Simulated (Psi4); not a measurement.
Fe (SMILES [Fe]), quintet.

Here is a job for Psi4.
```
memory 2 GB

molecule {
0 5
Fe    0.00000000    0.00000000    0.00000000
}

set {
  basis 6-31g**
  reference uks
}

energy('b3lyp')
print_variables()
```

Task: What does this run give for the <S^2>, total energy and number of basis functions?

Result: 
| Quantity | Result |
|---|---|
| <S^2> | 6.005 |
| total energy | -1263.5208 Eh |
| number of basis functions | 39 |

These values belong to the state on which the SCF converged, which isn't shown to be the lowest.
